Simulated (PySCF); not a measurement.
CH₃, charge +1, singlet, geometry from GFN2-xTB (a state made from the parent by changing its charge).

Here is a job for PySCF.
```python
from pyscf import gto, scf, dft

mol = gto.Mole()
mol.atom = '''
    C     0.00000000    0.00000000    0.00000000
    H     1.08014530   -0.22160089    0.00160170
    H    -0.73197963   -0.82463006   -0.00380554
    H    -0.34816567    1.04623095    0.00220384
'''
mol.basis = 'def2-svp'
mol.charge = 1
mol.verbose = 5
mol.build()

mf = dft.RKS(mol)
mf.xc = 'r2scan'
mf.kernel()
```

Estimate the Mulliken (on the basis functions themselves) charges in atom order that R2SCAN/def2-SVP run with PySCF returns for this input.

C1 0.29, H2 0.24, H3 0.24, H4 0.24

Estimate the total energy that R2SCAN/def2-SVP returns for this input.

-39.410130 Ha

Give the number of basis functions at the level R2SCAN/def2-SVP.

29

Estimate the HOMO energy that R2SCAN/def2-SVP returns for this input.

-20.32 eV
